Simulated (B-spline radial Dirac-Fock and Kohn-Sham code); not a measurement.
## The Cr-like isoelectronic sequence (24 electrons), Z = 85 to 99

Method: Dirac-Fock (average of configuration) total-energy differences with a finite nucleus, the Breit interaction including its frequency dependence, and self-energy and vacuum-polarisation corrections. Computed with a radial B-spline solver. Binding energies in eV, tabulated ground configurations ([Ar] 3d6 throughout). Correlation and solid-state effects are left out.

| ion | 2p1/2 | 2p3/2 | 3s | 3p3/2 | outermost level | NIST ionisation energy |
| --- | --- | --- | --- | --- | --- | --- |
| At⁶¹⁺ | 20959.5 | 18362.7 | 8074.7 | 7140.1 | 6659.1 (3d) | 6604 ± 12 |
| Rn⁶²⁺ | 21621.9 | 18874.6 | 8336.5 | 7357.0 | 6865.1 (3d) | 6807 ± 15 |
| Fr⁶³⁺ | 22299.2 | 19393.7 | 8603.9 | 7577.4 | 7074.2 (3d) | 7013 ± 19 |
| Ra⁶⁴⁺ | ? | ? | ? | ? | ? | ? |
| Ac⁶⁵⁺ | 23699.8 | 20454.2 | 9155.8 | 8028.4 | 7502.0 (3d) | 7430 ± 30 |
| Th⁶⁶⁺ | 24424.0 | 20995.5 | 9440.2 | 8259.1 | 7720.8 (3d) | 7650 ± 40 |
| Pa⁶⁷⁺ | 25164.6 | 21544.2 | 9731.0 | 8493.2 | 7942.7 (3d) | 7870 ± 40 |
| U⁶⁸⁺ | 25922.0 | 22100.5 | 10027.5 | 8730.9 | 8167.9 (3d) | 8090 ± 50 |
| Np⁶⁹⁺ | 26697.0 | 22664.1 | 10330.7 | 8972.1 | 8396.4 (3d) | 8310 ± 50 |
| Pu⁷⁰⁺ | 27489.7 | 23235.2 | 10639.7 | 9216.7 | 8628.0 (3d) | 8540 ± 60 |
| Am⁷¹⁺ | 28300.9 | 23813.8 | 10955.6 | 9464.9 | 8862.9 (3d) | 8770 ± 60 |
| Cm⁷²⁺ | 29131.1 | 24399.9 | 11278.4 | 9716.6 | 9101.1 (3d) | 9000 ± 70 |
| Bk⁷³⁺ | 29980.8 | 24993.5 | 11607.9 | 9971.9 | 9342.5 (3d) | 9240 ± 90 |
| Cf⁷⁴⁺ | 30850.7 | 25594.6 | 11944.3 | 10230.8 | 9587.2 (3d) | 9480 ± 90 |
| Es⁷⁵⁺ | 31741.5 | 26203.3 | 12288.0 | 10493.2 | 9835.1 (3d) | 9720 ± 100 |

Question: Fill in the row of Ra⁶⁴⁺.

Answer: 2p1/2 22991.7, 2p3/2 19920.3, 3s 8876.9, 3p3/2 7801.2, outermost 7286.5 (3d), NIST 7222 ± 24 eV.

NIST's values are for the lowest levels; a dash marks a value that is missing or belongs to another shell. Their kind here: theoretical. Where a p, d or f shell is open in either ion the computed value averages over both j values and all terms, while the table refers to the lowest levels; that difference holds spin-orbit splitting (largest in heavy or highly charged ions), term energies where several electrons share open shells, and correlation, and it can reach 10 % or more.
